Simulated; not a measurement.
Values are calculated unless marked as measured or tabulated.
All-electron atom: Ra31+ in [Kr] 4d10 4f11. Code: a radial shooting solver on a logarithmic mesh with Libxc functionals. Model: scalar-relativistic Kohn-Sham, PBE, spin-unpolarised, spherical densities, point nucleus.

Normalised radial functions P(r) = r R(r), r in bohr:

```
   r/bohr * 3d (the largest magnitude, 2.71, reaches the edge; | marks zero)
 0.001417 *
 0.001845 *
 0.002384 *
 0.003104 *
 0.004042 *
 0.005221 *
 0.006798 *
 0.008781 |*
  0.01143 |*
  0.01489 | *
  0.01923 |   *
  0.02504 |      *
  0.03235 |          *
  0.04212 |                  *
  0.05485 |                            *
  0.07085 |                                       *
  0.09226 |                                                  *
   0.1192 |                                                      *
   0.1552 |                                                 *
   0.2021 |                                    *
    0.261 |                    *
   0.3399 |       *
   0.4391 | *
   0.5717 *
   0.7444 *
   0.9616 *
    1.252 *
    1.617 *
    2.106 *
```

3d: eigenvalue -4080.1 eV, 0 radial nodes, <r> = 0.146 bohr, 90 % of the charge inside 0.225 bohr.

Timing: the calculation behind this took 0.14 s of wall time on one thread (processor not recorded).
